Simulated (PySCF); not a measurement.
The electron affinity along the 6p block

Calculated with PySCF 2.14 from differences of total energies of unrestricted determinants, without spin-orbit coupling. Values in eV. The last column holds reference values (measured affinities from photodetachment; the arrow runs from anion to atom). Unmarked ones compare directly (S terms, centres of terms, or small fine structure); those marked * lie between the lowest fine-structure levels and include a spin-orbit shift.

| element | configurations | UHF | LDA | PBE | PBE0 | CCSD(T) (valence) | CCSDT (valence) | reference |
| --- | --- | --- | --- | --- | --- | --- | --- | --- |
| Tl (aug-cc-pVDZ-PP with ECP60MDF, ECP) | [Xe] 4f14 5d10 6s2 6p2 → [Xe] 4f14 5d10 6s2 6p1 | -0.001 | 0.603 | 0.477 | 0.419 | 0.271 | 0.277 | 0.320 * |
| Pb (aug-cc-pVDZ-PP with ECP60MDF, ECP) | [Xe] 4f14 5d10 6s2 6p3 → [Xe] 4f14 5d10 6s2 6p2 | 0.882 | 1.490 | 1.328 | 1.312 | 1.197 | 1.201 | 0.357 * |
| Bi (aug-cc-pVDZ-PP with ECP60MDF, ECP) | [Xe] 4f14 5d10 6s2 6p4 → [Xe] 4f14 5d10 6s2 6p3 | -0.227 | 1.104 | 0.852 | 0.764 | 0.413 | 0.422 | 0.942 * |
| Po (aug-cc-pVDZ-PP with ECP60MDF, ECP) | [Xe] 4f14 5d10 6s2 6p5 → [Xe] 4f14 5d10 6s2 6p4 | 0.941 | 2.229 | 1.966 | 1.910 | 1.621 | 1.627 | n/a |
| At (aug-cc-pVDZ-PP with ECP60MDF, ECP) | [Rn] → [Xe] 4f14 5d10 6s2 6p5 | 2.218 | 3.397 | 3.132 | 3.118 | 2.916 | 2.918 | 2.416 * |

The highest occupied level of the anion is positive for Tl⁻ at LDA, PBE, PBE0; Pb⁻ at LDA, PBE, PBE0; Bi⁻ at LDA, PBE, PBE0; Po⁻ at LDA, PBE, so there the basis helps to hold the electron.

For Tl, Pb, Bi, Po a determinant mixes LS terms or the coupling is close to jj, so these rows are model values.

"Valence" correlates the outer s and p shells and, in groups 3 to 12 and the f block, the outer d or f shell, open or full, or the next shell where the ion has no valence electron left; the wider scheme adds the next inner shell.
